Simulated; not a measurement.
The numbers below are computed, except where a source is named.
Species: K V. Configuration: [Ne] 3s2 3p3 (the NIST ground configuration). Level of theory: scalar-relativistic Kohn-Sham, PBEsol, spin-polarised, spherical densities, point nucleus; open shells are filled with parallel spins first (a radial shooting solver on a logarithmic mesh with Libxc functionals).

Unscreened Slater integrals over Kohn-Sham orbitals (cm^-1). They are taken over the spin-up orbitals.

| integral | value |
|---|---|
| F0(3p,3p) | 160180 |
| F2(3p,3p) | 81809 |
| F0(3p,3s) | 164480 |
| G1(3p,3s) | 110330 |
| F0(3p,2p) | 215810 |
| F2(3p,2p) | 42658 |
| G0(3p,2p) | 17355 |
| G2(3p,2p) | 17780 |
| F0(3p,2s) | 212210 |
| G1(3p,2s) | 13329 |
| F0(3s,3s) | 169240 |
| F0(3s,2p) | 223600 |
| G1(3s,2p) | 18786 |
| F0(3s,2s) | 220810 |
| G0(3s,2s) | 15020 |
| F0(2p,2p) | 574920 |
| F2(2p,2p) | 268130 |
| F0(2p,2s) | 537690 |
| G1(2p,2s) | 315440 |
| F0(2s,2s) | 513190 |

Derived for the open shells (J is the average intra-shell exchange parameter used in DFT+U). 3p: J = F2/5 = 16360 cm^-1.

Cost: the run behind this took 0.11 s of wall time on one thread of AMD EPYC 7R43. The host was shared with other jobs, which can slow a run.
